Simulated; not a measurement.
Q: The mean radii <r> (bohr) of the occupied orbitals of an atom or ion are listed with their occupations. Method: Dirac Kohn-Sham, LB94 model potential, spin-unpolarised, spherical densities, finite nucleus; Fermi nuclear charge, rms radius of each element as measured or else 0.836 A^(1/3) + 0.57 fm; computed with a radial shooting solver on a logarithmic mesh with Libxc functionals.

orbital  occ.      <r>
1s1/2       2  0.01503
2s1/2       2  0.06243
2p1/2       2  0.05090
2p3/2       4  0.06034
3s1/2       2   0.1623
3p1/2       2   0.1529
3p3/2       4   0.1700
3d3/2       4   0.1472
3d5/2       6   0.1523
4s1/2       2   0.3568
4p1/2       2   0.3563
4p3/2       4   0.3916
4d3/2       4   0.3921
4d5/2       6   0.4031
4f5/2       6   0.4026
4f7/2       8   0.4083
5s1/2       2   0.7649
5p1/2       2   0.8054
5p3/2       4   0.8904
5d3/2       4    1.037
5d5/2       6    1.069
6s1/2       2    1.664

Name the element and its charge. Open shells, if any, fill j = l - 1/2 first.

A: Z = 86, radon, charge +6: Rn6+ in [Hg]. The 1s radius gives Z: for a bare nucleus <r> = (2 gamma + 1)/(2Z) with gamma = sqrt(1 - (Z/c)^2), 0.01487 bohr for Z = 86, and screening makes it slightly larger (0.01503 here). The occupations add up to 80, and the charge is Z minus that.

The calculation behind this took 0.25 s of wall time on one thread (processor not recorded).
